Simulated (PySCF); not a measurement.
Someone meant to run WB97X/def2-SVPD (PySCF) on BrPb, doublet, at a GFN2-xTB geometry (such geometries of metal compounds can be far from the true shape) (the spin is typed, not shown lowest) (core potentials on Pb).

Here is a job for PySCF.
```python
from pyscf import gto, scf, dft

mol = gto.M(
    atom='''
Pb   -0.000000   -0.000000   -0.785897
Br    0.000000    0.000000    1.841245
''',
    basis='def2-svpd',
    ecp={'Pb': 'def2-svpd'},
    charge=0,
    spin=1,
    verbose=4,
)

mf = dft.UKS(mol)
mf.xc = 'wb97x'
mf.omega = 0
mf.kernel()
```

It wrote (shortened):

```
PySCF version 2.14.0

[INPUT] verbose = 4
[INPUT] num. atoms = 2
[INPUT] num. electrons = 57
[INPUT] charge = 0
[INPUT] spin (= nelec alpha-beta = 2S) = 1
[INPUT] symmetry False subgroup None
[INPUT] Mole.unit = angstrom
[INPUT] Symbol           X                Y                Z      unit          X                Y                Z       unit  Magmom
[INPUT]  1 Pb     0.000000000000   0.000000000000  -0.785897000000 AA    0.000000000000   0.000000000000  -1.485130092117 Bohr   0.0
[INPUT]  2 Br     0.000000000000   0.000000000000   1.841245000000 AA    0.000000000000   0.000000000000   3.479448778225 Bohr   0.0

nuclear repulsion = 155.098754619431
number of shells = 27
number of NR pGTOs = 150
number of NR cGTOs = 73
basis = def2-svpd
ecp = {'Pb': 'def2-svpd'}

******** <class 'pyscf.dft.uks.UKS'> ********
method = UKS
initial guess = minao
damping factor = 0
level_shift factor = 0
DIIS = <class 'pyscf.scf.diis.CDIIS'>
diis_start_cycle = 1
diis_space = 8
diis_damp = 0
SCF conv_tol = 1e-09
SCF conv_tol_grad = None
SCF max_cycles = 50
direct_scf = True
direct_scf_tol = 1e-13
number electrons alpha = 29  beta = 28
XC library pyscf.dft.libxc version 7.1.2
    S. Lehtola, C. Steigemann, M. J. T. Oliveira, and M. A. L. Marques,  SoftwareX 7, 1–5 (2018)
XC functionals = wb97x
    J.-D. Chai and M. Head-Gordon,  J. Chem. Phys. 128, 084106 (2008)
radial grids:
    Treutler-Ahlrichs [JCP 102, 346 (1995); DOI:10.1063/1.469408] (M4) radial grids

becke partition: Becke, JCP 88, 2547 (1988); DOI:10.1063/1.454033
pruning grids: <function nwchem_prune>
grids dens level: 3
symmetrized grids: False
atomic radii adjust function: <function treutler_atomic_radii_adjust>
small_rho_cutoff = 0
Set gradient conv threshold to 3.16228e-05
tot grids = 43656
init E= -2820.30860876236

cycle= 1 E= -2847.94182123371  delta_E= -27.6  |g|= 1.12  |ddm|= 9.54
cycle= 2 E= -2848.16636687685  delta_E= -0.225  |g|= 0.208  |ddm|= 2.31
cycle= 3 E= -2848.17345543794  delta_E= -0.00709  |g|= 0.0304  |ddm|= 0.133
cycle= 4 E= -2848.1739102788  delta_E= -0.000455  |g|= 0.00644  |ddm|= 0.0619
cycle= 5 E= -2848.17396489832  delta_E= -5.46e-05  |g|= 0.00216  |ddm|= 0.0177
cycle= 6 E= -2848.17397324054  delta_E= -8.34e-06  |g|= 0.000686  |ddm|= 0.00836
cycle= 7 E= -2848.17397438327  delta_E= -1.14e-06  |g|= 0.000354  |ddm|= 0.00263
cycle= 8 E= -2848.17397481947  delta_E= -4.36e-07  |g|= 0.000154  |ddm|= 0.00204
cycle= 9 E= -2848.17397491637  delta_E= -9.69e-08  |g|= 4.85e-05  |ddm|= 0.00112
cycle= 10 E= -2848.17397492472  delta_E= -8.35e-09  |g|= 1.56e-05  |ddm|= 0.000325
cycle= 11 E= -2848.17397492537  delta_E= -6.49e-10  |g|= 5.08e-06  |ddm|= 6.61e-05
Extra cycle  E= -2848.17397492541  delta_E= -3.55e-11  |g|= 2.94e-06  |ddm|= 1.23e-05
converged SCF energy = -2848.17397492541  <S^2> = 0.75717165  2S+1 = 2.0071588
```

Question: What went wrong, and how is it mended?

Answer: mf.omega = 0 was set on a range-separated functional. The run ends without an error, but with the wrong result: -2848.17397 Eh against -2766.81782 Eh for the correct input (-81.36 Eh). Signs, against the correct run: a gap from the alpha HOMO to the beta LUMO of 8.93 eV in place of 5.54 eV and a dipole of 6.54 D in place of 3.90 D; <S^2> (0.757 against 0.752) gives no warning. Mend: drop the line.
```diff
 mf.xc = 'wb97x'
-mf.omega = 0
 mf.kernel()
```
